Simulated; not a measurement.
Ho I, configuration [Xe] 4f11 6s2.

Calculated with a radial shooting solver on a logarithmic mesh with Libxc functionals: Dirac Kohn-Sham, PBE, spin-unpolarised, spherical densities, finite nucleus; open shells are shared between the two j in proportion to 2j + 1; Fermi nuclear charge, rms radius 5.2022 fm.

Energy parts (eV):
| part | energy |
|---|---|
| total | -343605.36 |
| kinetic | 377991.71 |
| electron-nucleus | -848648.35 |
| Hartree | 134446.73 |
| exchange-correlation | -7395.45 |

Orbitals (lengths in bohr, moments of r in powers of bohr; <r^-3> diverges for s and p1/2):
| orbital | occ. | eigenvalue (eV) | <r^2> | <r> | <r^-3> | <1/r> | small-component weight |
|---|---|---|---|---|---|---|---|
| 1s1/2 | 2 | -55423.61 | 0.0005883 | 0.02074 | - | 76.04 | 6.27e-02 |
| 2s1/2 | 2 | -9265.647 | 0.009111 | 0.08754 | - | 18.25 | 1.40e-02 |
| 2p1/2 | 2 | -8819.695 | 0.006582 | 0.07290 | - | 18.23 | 1.40e-02 |
| 2p3/2 | 4 | -7962.782 | 0.007804 | 0.08007 | 11590 | 15.88 | 1.29e-02 |
| 3s1/2 | 2 | -2069.389 | 0.06029 | 0.2294 | - | 6.674 | 4.48e-03 |
| 3p1/2 | 2 | -1874.076 | 0.05588 | 0.2191 | - | 6.590 | 4.43e-03 |
| 3p3/2 | 4 | -1695.090 | 0.06277 | 0.2326 | 2509 | 5.993 | 4.11e-03 |
| 3d3/2 | 4 | -1359.941 | 0.04960 | 0.2054 | 425.8 | 5.876 | 3.99e-03 |
| 3d5/2 | 6 | -1320.834 | 0.05152 | 0.2096 | 373.8 | 5.730 | 3.90e-03 |
| 4s1/2 | 2 | -408.7348 | 0.3041 | 0.5188 | - | 2.791 | 1.44e-03 |
| 4p1/2 | 2 | -331.1474 | 0.3182 | 0.5285 | - | 2.682 | 1.36e-03 |
| 4p3/2 | 4 | -291.0098 | 0.3564 | 0.5595 | 563.2 | 2.477 | 1.24e-03 |
| 4d3/2 | 4 | -163.2302 | 0.4046 | 0.5901 | 81.60 | 2.255 | 1.06e-03 |
| 4d5/2 | 6 | -155.9474 | 0.4198 | 0.6011 | 70.44 | 2.204 | 1.03e-03 |
| 4f5/2 | 4.71429 | -3.6923 | 0.9947 | 0.8440 | 10.02 | 1.613 | 6.04e-04 |
| 4f7/2 | 6.28571 | -2.7159 | 1.070 | 0.8677 | 9.542 | 1.584 | 5.87e-04 |
| 5s1/2 | 2 | -50.2735 | 1.841 | 1.278 | - | 1.044 | 2.90e-04 |
| 5p1/2 | 2 | -29.4256 | 2.384 | 1.446 | - | 0.9125 | 2.26e-04 |
| 5p3/2 | 4 | -24.4235 | 2.770 | 1.557 | 68.53 | 0.8383 | 1.95e-04 |
| 5d3/2 | 0 | -1.1629 | 15.68 | 3.464 | 2.253 | 0.4050 | 4.61e-05 |
| 5d5/2 | 0 | -0.9762 | 17.81 | 3.685 | 1.765 | 0.3820 | 4.09e-05 |
| 6s1/2 | 2 | -3.7900 | 18.88 | 4.067 | - | 0.3084 | 2.67e-05 |
| 6p1/2 | 0 | -1.3080 | 36.67 | 5.624 | - | 0.2217 | 1.31e-05 |
| 6p3/2 | 0 | -1.0856 | 42.42 | 6.050 | 3.082 | 0.2058 | 1.14e-05 |

The highest occupied level is 4f7/2 at -2.716 eV. The density falls to 0.001 e/bohr^3 at r = 5.13 bohr.

Timing: the calculation behind this took 0.21 s (wall time) on one thread (processor not recorded).
